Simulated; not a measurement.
Species: H2BO2, charge 0, doublet. H2BO2 (SMILES O[B]O, doublet).
B3LYP-D3(BJ)/def2-TZVP minimum from the program:
```
B
O 1 1.3477
H 2 0.9710 1 116.96
O 1 1.3477 2 129.88 3 0.00
H 4 0.9710 1 116.96 2 0.00
```
Charge 0, spin multiplicity 2.

Atomisation energy term by term, kcal/mol (programs: the program). Open shells are spin-unrestricted; no spin-orbit coupling. Correlated methods leave the cores frozen. Rows without X2C or -DK are non-relativistic. CBS(X,Y): correlation extrapolated as X^-3, Hartree-Fock from the larger set (Q,5: extrapolated as (X+1)exp(-9√X)). A bracket is a step between two methods taken in the basis named. '+ core + X2C': CCSD(T) terms for core correlation (cc-pwCVTZ) and scalar relativity (cc-pVTZ-DK). For partners of very few electrons the exact lower level stands in for a higher one.

```tsv
term	basis	kcal/mol
Hartree-Fock	CBS(cc-pVQZ,cc-pV5Z)	334.32
CCSD correlation	CBS(cc-pVQZ,cc-pV5Z)	124.66
(T)	CBS(cc-pVQZ,cc-pV5Z)	9.46
CCSDT(Q) - CCSD(T)	cc-pVDZ	0.67
core correlation	cc-pwCVTZ	1.93
scalar relativity	X2C, cc-pVTZ-DK	-0.61
minus zero-point energy	B3LYP-D3(BJ)/def2-TZVP, harmonic	-18.85
sum: D0		451.6
```
